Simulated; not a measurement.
All-electron atom: the iridium ion Ir4+ in [Xe] 4f14 5d5. Method: Dirac Kohn-Sham, BLYP, spin-unpolarised, spherical densities, point nucleus; open shells fill j = l - 1/2 first; computed with a radial shooting solver on a logarithmic mesh with Libxc functionals.

Spin-orbit splittings of the eigenvalues, e(l+1/2) - e(l-1/2), with zeta = 2 splitting/(2l+1) and mean radii in bohr:

shell  occ.  splitting (eV)  zeta (eV)  <r> j=l-1/2  <r> j=l+1/2
2p        6            1628       1086      0.06016      0.06848
3p        6           356.5      237.7       0.1801       0.1954
3d       10           77.04      30.82       0.1705       0.1751
4p        6           84.37      56.25       0.4266       0.4604
4d       10           15.66      6.263       0.4719       0.4831
4f       14           3.126     0.8931       0.5305       0.5380
5p        6           14.00      9.334        1.053        1.144
5d        5           1.572     0.6288        1.469        1.508
5f        0         0.05050    0.01443        3.172        3.187
6p        0           2.309      1.539        2.582        2.753

Timing: the calculation behind this took 0.19 s of wall time on one thread of Arm Neoverse V2. The host was shared with other jobs, which can slow a run.
